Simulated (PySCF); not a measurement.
NICS in rings of unrelated molecules.

Probes without a nucleus sit at each ring's centroid and 1 Å off its mean plane on both sides; NICS is minus the shielding there, NICSzz its component along the normal. Level: GIAO PBE0/pcSseg-1 (PySCF, non-relativistic, gas phase) on the GFN2-xTB geometries, one conformer each. Atom numbers follow the mapped SMILES.

Question: Order these rings by mean NICS(1)zz, lowest (most negative) first (ppm).
A. ring C4–C5–C8 in `[CH3:1][C:2]#[C:3][c:4]1[c:5]([CH2:6][CH3:7])[c:8]1=[O:9]`
B. ring C2–N3–N4–C8–P10 in `[CH3:1][c:2]1[n:3][n:4]([CH:5]([CH3:6])[CH3:7])[c:8]([Cl:9])[p:10]1`
C. ring C4–C5–C6–C7–C8–C9 in `[CH3:1][O:2][CH:3]1[c:4]2[cH:5][cH:6][cH:7][cH:8][c:9]21`
D. ring P3–C6–C7–C8 in `[CH3:1][CH:2]=[P@@:3]1([CH2:4][CH3:5])[CH2:6][CH2:7][C@@H:8]1[CH3:9]`
E. ring C1–C2–C3–S4–C5 in `[CH2:1]1[CH2:2][CH2:3][S:4][CH2:5]1`
F. ring C3–C4–C5–C6–P7 in `[CH3:1][CH2:2][C:3]1=[CH:4][CH2:5][CH2:6][P@:7]1([CH3:8])=[S:9]`
G. ring P3–C5–C6–S7–C8–C9 in `[CH2:1]=[CH:2][P:3]1(=[CH2:4])[CH2:5][CH2:6][S:7][CH2:8][CH2:9]1`

Answer: C (-29.0), B (-23.6), A (-11.7), E (-5.6), F (-1.8), D (0.1), G (5.0).

| SMILES | ring | NICS(0) | NICS(1) | NICS(1)zz | HOMA | rms pucker (Å) | ring atoms with four or more neighbours |
| --- | --- | --- | --- | --- | --- | --- | --- |
| COC1c2ccccc21 | 6-membered carbocycle; formal bonds all aromatic | -8.5 | -11.9 | -29.0 | 0.91 | 0.01 | 0 |
| Cc1nn(C(C)C)c(Cl)p1 | 5-membered ring with 2 N and P; formal bonds all aromatic | -11.1 | -10.9 | -23.6 | 0.82 | 0.00 | 0 |
| CC#Cc1c(CC)c1=O | 3-membered carbocycle; bonds drawn aromatic by RDKit's count | -20.7 | -9.5 | -11.7 | 0.60 | 0.00 | 0 |
| C1CCSC1 | 5-membered ring with S; formal bonds all single | -9.2 | -4.9 | -5.6 | – | 0.20 | 4 |
| CCC1=CCC[P@]1(C)=S | 5-membered ring with P; formal bonds 1 double, 4 single | -3.0 | -3.4 | -1.8 | – | 0.11 | 3 |
| CC=[P@@]1(CC)CC[C@@H]1C | 4-membered ring with P; formal bonds all single | -4.6 | -2.7 | 0.1 | – | 0.12 | 4 |
| C=CP1(=C)CCSCC1 | 6-membered ring with P and S; formal bonds all single | -2.3 | -1.5 | 5.0 | – | 0.31 | 5 |

NICS(0) gives another order. The isotropic NICS(1) gives the same order. HOMA uses Krygowski's 1993 parameters; it is left out where a ring has a four-coordinate atom, a triple bond, no multiple bond or a kind of bond without parameters. NICS(1) and NICS(1)zz are means over the two faces.

Time and hardware: 7 timed runs behind this (PBE0/pcSseg-1 NMR shielding; inputs of 13 to 26 atoms) needed 9.5 s to 2.1 min of wall time each (median 50 s), on one thread of Arm Neoverse N1 or Arm Neoverse V1 (where recorded). Some hosts were shared, so the times are rough.
